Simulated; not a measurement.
Coupled-cluster diagnostics for the cluster Cu2Se⁺.

Geometry of the doublet (r2SCAN-D4/def2-TZVP):

```xyz
3

Cu    0.1432   -1.0451   -1.0048
Cu   -1.1325    0.8331    0.3836
Se    0.9892    0.2121    0.6212
```

Correlated methods freeze 27 core orbitals; core or outer-core shells of Se are correlated, in sets that lack core-valence functions. No other spin state of charge 1 was run. The structure comes from a short search, and lower isomers may exist.

Problem. Estimate the CCSD(T) correlation energy, the shares of MP2 and (T), T1 and the reference's ⟨S²⟩ for: charge 1, doublet, own geometry in def2-TZVP; and the rough time on 4 threads of Arm Neoverse V2 on a shared host.

Solution. 
```json
{"state": "charge 1, doublet, own geometry", "basis": "def2-TZVP", "correlation (eV)": "-27.365", "MP2 share (%)": "107.0", "(T) share (%)": "3.7", "T1": "0.028", "⟨S²⟩ (pure)": "0.76 (0.75)", "wall time": "22 s"}
```
Customary marks for T1 are 0.02 (closed shells), 0.045 (open shells) and about 0.05 (3d metals). T1 exceeds 0.02 in 1 of 1 rows and 0.045 in 0; the higher it lies, the less the single-reference result can be trusted.
